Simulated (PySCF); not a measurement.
Spectra and structures to be paired. Theory: TDDFT CAM-B3LYP/def2-SVPD, vertical, gas phase, core orbitals frozen in the response in PySCF. Geometries: PBE0-D3(BJ)/def2-SVP; one conformer of each isolated species. Triplets are in the Tamm–Dancoff approximation.

A. `[F][Cu]<-[S]1CCCC1`
B. `C=C[Si](F)(F)F`
C. `BCBCC(F)(F)F`

Lowest singlet levels (six at most, fewer where fewer were computed) with oscillator strengths:

1. 7.10 eV (f 0.002); 7.42 eV (f 0.381); 8.12 eV (f 0.058); 8.86 eV (f 0.002); 8.94 eV (f 0.000); 9.14 eV (f 0.000); T1 4.22 eV
2. 4.93 eV (f 0.013); 5.12 eV (f 0.005); 5.21 eV (f 0.015); 5.26 eV (f 0.013); 5.27 eV (f 0.017); 5.61 eV (f 0.009); T1 4.37 eV
3. 5.62 eV (f 0.005); 5.89 eV (f 0.018); 6.10 eV (f 0.001); 6.77 eV (f 0.004); 7.63 eV (f 0.007); 7.86 eV (f 0.002); T1 5.00 eV

Question: Match each spectrum to its molecule.

Answer: 1 = B, 2 = A, 3 = C.
- A: S1 at 4.93 eV, HOMO→LUMO (62%), HOMO→LUMO+1 (21%); for S1 the Löwdin share of copper is 69% in HOMO and 22% in LUMO; HOMO -8.11 and LUMO 0.23 eV.
- B: S1 at 7.10 eV, HOMO-1→LUMO (97%); Löwdin shares by element: HOMO carbon 82%, silicon 4%; LUMO carbon 71%, silicon 8%, hydrogen 6% or more; HOMO -10.37 and LUMO -0.21 eV.
- C: S1 at 5.62 eV, HOMO→LUMO (87%); Löwdin shares by element: HOMO boron 36%, carbon 19% or more, hydrogen 16% or more (atoms not listed hold the other 29%); LUMO boron 54%, carbon 16% or more, hydrogen 6% or more (atoms not listed hold the other 24%); HOMO -10.70 and LUMO -1.00 eV.

Timing: 3 timed runs behind this (TDDFT CAM-B3LYP/def2-SVPD; inputs of 9 to 15 atoms) needed 95 s to 12 min of wall time each, on one thread of various Arm Neoverse and Intel Xeon processors. The hosts were shared with other jobs.
